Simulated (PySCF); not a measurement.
Here is a job for PySCF.
```python
from pyscf import gto, scf

mol = gto.Mole()
mol.atom = '''
    F    -1.034034   -1.262326   -0.413136
    Ge    0.002856    0.009445    0.381250
    F     1.595920   -0.278150   -0.457217
    F    -0.572039    1.506892   -0.485203
'''
mol.basis = '6-31g'
mol.charge = 0
mol.spin = 1
mol.verbose = 4
mol.build()

mf = scf.UHF(mol)
mf.kernel()
mf.analyze()
```

Task: What does this run give for the dipole moment, <S^2>, nuclear repulsion energy, HOMO energy, number of basis functions, total energy?

Result: 
- dipole moment: 5.05 D
- <S^2>: 0.763
- nuclear repulsion energy: 296.5779 Eh
- HOMO energy: -13.55 eV
- number of basis functions: 54
- total energy: -2373.335757 Ha

These values belong to the state on which the SCF converged, which isn't shown to be the lowest.
